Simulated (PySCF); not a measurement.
These 2 structures share the formula C3H8N2Si. Method: PySCF 2.14.0, PBE0-D3(BJ)/def2-SVP geometry optimisation, gas phase. Energies are electronic, without zero-point or thermal terms, for one conformer each. No frequencies were run at this level. Point groups hold within 0.08 Å.

**Question.** Order them by energy at this level, lowest first, and give relative energies in kcal/mol.
A. `[H]/[N:6]=[CH:5]\[SiH2:4]/[CH:3]=[N:2]/[CH3:1]` with N2–C3–Si4–C5 -98°, C3–Si4–C5–N6 -120°
B. `[CH2:1]=[CH:2]/[CH:3]=[N:4]/[SiH2:5][NH2:6]` with C1–C2–C3–N4 1°, C3–N4–Si5–N6 -124°, N4–Si5–N6–H -63° and 148°

**Answer.** B (0.0), A (37.4).

As drawn, the lower has a C=C bond outside aromatic rings, which the higher lacks; the higher has an Si–C bond, which the lower lacks.

```tsv
SMILES	E (Eh)	E rel (kcal/mol)	dipole (D)	point group	A, B, C (MHz)
C=C/C=N/[SiH2]N	-517.48080	0.0	0.68	C1	8438, 1230, 1145
[H]/N=C\[SiH2]/C=N/C	-517.42121	37.4	2.43	C1	7818, 1170, 1089
```

Run times: of two timed runs behind this (PBE0-D3(BJ)/def2-SVP geometry optimisation; inputs of 14 atoms), the shorter took 24 s of wall time and the longer 91 s, on one thread of Arm Neoverse V1 or Arm Neoverse V2. The hosts were shared with other jobs, which can slow a run.
